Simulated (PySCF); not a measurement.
Al(Et)(OH)(OMe) (C₃H₉AlO₂), SMILES C[CH2][Al]([OH])[O]C.

Coordinates come from a PBE-D3(BJ)/def2-SVP optimisation. One conformer was computed; it need not be the lowest.

Method: PBE-D3(BJ)/def2-SVP run with PySCF 2.14.0.

Frequencies are harmonic and unscaled.

A small imaginary wavenumber (i) marks a very flat motion, where grid noise or a shallow saddle decides the sign.

Computed vibrational spectrum:
```json
[
 {"mode": "1", "ν (cm⁻¹)": "10i", "IR (km/mol)": "0.0", "moving atoms (share of kinetic energy)": "H 47 %, C 42 %"},
 {"mode": "2", "ν (cm⁻¹)": "71", "IR (km/mol)": "0.0", "moving atoms (share of kinetic energy)": "H 83 %, C 9 %"},
 {"mode": "3", "ν (cm⁻¹)": "77", "IR (km/mol)": "1.7", "moving atoms (share of kinetic energy)": "C 44 %, H 27 %, O 15 %, Al 14 %"},
 {"mode": "4", "ν (cm⁻¹)": "86", "IR (km/mol)": "1.1", "moving atoms (share of kinetic energy)": "H 43 %, O 34 %, C 17 %"},
 {"mode": "5", "ν (cm⁻¹)": "110", "IR (km/mol)": "2.6", "moving atoms (share of kinetic energy)": "O 51 %, C 26 %, H 20 %"},
 {"mode": "6", "ν (cm⁻¹)": "166", "IR (km/mol)": "1.8", "moving atoms (share of kinetic energy)": "H 58 %, O 19 %, Al 19 %"},
 {"mode": "7", "ν (cm⁻¹)": "241", "IR (km/mol)": "30.3", "moving atoms (share of kinetic energy)": "O 39 %, C 38 %, H 17 %"},
 {"mode": "8", "ν (cm⁻¹)": "257", "IR (km/mol)": "7.9", "moving atoms (share of kinetic energy)": "H 51 %, Al 34 %, O 9 %"},
 {"mode": "9", "ν (cm⁻¹)": "288", "IR (km/mol)": "17.5", "moving atoms (share of kinetic energy)": "C 35 %, O 27 %, H 22 %, Al 16 %"},
 {"mode": "10", "ν (cm⁻¹)": "335", "IR (km/mol)": "143.4", "moving atoms (share of kinetic energy)": "H 83 %, O 15 %"},
 {"mode": "11", "ν (cm⁻¹)": "536", "IR (km/mol)": "6.5", "moving atoms (share of kinetic energy)": "O 44 %, C 34 %, H 18 %"},
 {"mode": "12", "ν (cm⁻¹)": "557", "IR (km/mol)": "138.9", "moving atoms (share of kinetic energy)": "H 72 %, C 15 %, O 11 %"},
 {"mode": "13", "ν (cm⁻¹)": "590", "IR (km/mol)": "28.6", "moving atoms (share of kinetic energy)": "H 73 %, C 21 %"},
 {"mode": "14", "ν (cm⁻¹)": "722", "IR (km/mol)": "107.2", "moving atoms (share of kinetic energy)": "Al 53 %, C 22 %, H 13 %, O 13 %"},
 {"mode": "15", "ν (cm⁻¹)": "855", "IR (km/mol)": "102.2", "moving atoms (share of kinetic energy)": "Al 45 %, O 43 %, H 10 %"},
 {"mode": "16", "ν (cm⁻¹)": "902", "IR (km/mol)": "1.6", "moving atoms (share of kinetic energy)": "H 91 %, C 8 %"},
 {"mode": "17", "ν (cm⁻¹)": "934", "IR (km/mol)": "9.0", "moving atoms (share of kinetic energy)": "H 84 %, C 13 %"},
 {"mode": "18", "ν (cm⁻¹)": "1022", "IR (km/mol)": "22.4", "moving atoms (share of kinetic energy)": "C 74 %, H 25 %"},
 {"mode": "19", "ν (cm⁻¹)": "1139", "IR (km/mol)": "44.5", "moving atoms (share of kinetic energy)": "H 67 %, C 23 %, O 10 %"},
 {"mode": "20", "ν (cm⁻¹)": "1148", "IR (km/mol)": "0.0", "moving atoms (share of kinetic energy)": "H 76 %, C 19 %"},
 {"mode": "21", "ν (cm⁻¹)": "1176", "IR (km/mol)": "1.2", "moving atoms (share of kinetic energy)": "H 59 %, C 40 %"},
 {"mode": "22", "ν (cm⁻¹)": "1198", "IR (km/mol)": "2.5", "moving atoms (share of kinetic energy)": "H 77 %, C 23 %"},
 {"mode": "23", "ν (cm⁻¹)": "1212", "IR (km/mol)": "339.6", "moving atoms (share of kinetic energy)": "O 53 %, C 33 %, H 10 %"},
 {"mode": "24", "ν (cm⁻¹)": "1348", "IR (km/mol)": "4.1", "moving atoms (share of kinetic energy)": "H 83 %, C 17 %"},
 {"mode": "25", "ν (cm⁻¹)": "1377", "IR (km/mol)": "3.7", "moving atoms (share of kinetic energy)": "H 90 %, C 10 %"},
 {"mode": "26", "ν (cm⁻¹)": "1419", "IR (km/mol)": "0.6", "moving atoms (share of kinetic energy)": "H 97 %"},
 {"mode": "27", "ν (cm⁻¹)": "1423", "IR (km/mol)": "3.9", "moving atoms (share of kinetic energy)": "H 97 %"},
 {"mode": "28", "ν (cm⁻¹)": "1426", "IR (km/mol)": "1.6", "moving atoms (share of kinetic energy)": "H 96 %"},
 {"mode": "29", "ν (cm⁻¹)": "1429", "IR (km/mol)": "5.7", "moving atoms (share of kinetic energy)": "H 97 %"},
 {"mode": "30", "ν (cm⁻¹)": "1434", "IR (km/mol)": "26.1", "moving atoms (share of kinetic energy)": "H 88 %, C 10 %"},
 {"mode": "31", "ν (cm⁻¹)": "2891", "IR (km/mol)": "131.3", "moving atoms (share of kinetic energy)": "H 97 %"},
 {"mode": "32", "ν (cm⁻¹)": "2958", "IR (km/mol)": "44.3", "moving atoms (share of kinetic energy)": "H 95 %"},
 {"mode": "33", "ν (cm⁻¹)": "2961", "IR (km/mol)": "26.5", "moving atoms (share of kinetic energy)": "H 95 %"},
 {"mode": "34", "ν (cm⁻¹)": "2961", "IR (km/mol)": "55.3", "moving atoms (share of kinetic energy)": "H 91 %, C 9 %"},
 {"mode": "35", "ν (cm⁻¹)": "2980", "IR (km/mol)": "44.8", "moving atoms (share of kinetic energy)": "H 90 %, C 10 %"},
 {"mode": "36", "ν (cm⁻¹)": "3002", "IR (km/mol)": "5.2", "moving atoms (share of kinetic energy)": "H 91 %, C 9 %"},
 {"mode": "37", "ν (cm⁻¹)": "3038", "IR (km/mol)": "23.3", "moving atoms (share of kinetic energy)": "H 91 %, C 9 %"},
 {"mode": "38", "ν (cm⁻¹)": "3054", "IR (km/mol)": "21.0", "moving atoms (share of kinetic energy)": "H 91 %, C 9 %"},
 {"mode": "39", "ν (cm⁻¹)": "3819", "IR (km/mol)": "46.7", "moving atoms (share of kinetic energy)": "H 94 %"}
]
```
